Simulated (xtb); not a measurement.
Input for xtb:
```
$ xtb mol.xyz --gfn 2 --opt vtight --json

# file mol.xyz
7

F      0.94517858    -1.34958735    -0.48455383
Se    -0.05244873    -0.02073141     0.02244263
F      1.21364244     1.11279321    -0.45157449
F     -1.19212754    -1.10513794     0.52919301
F     -0.69631308     0.08553562    -1.60915195
F      0.66316277    -0.10751124     1.50524893
F     -0.95032027     1.31023509     0.47263501
```

Estimate the total energy at the end of the optimisation that GFN2-xTB in xtb 6.7.1 returns for this input.

-31.5321 Eh

Estimate the dipole moment that GFN2-xTB returns for this input.

0.00 D

Predict the HOMO-LUMO gap from GFN2-xTB.

8.09 eV
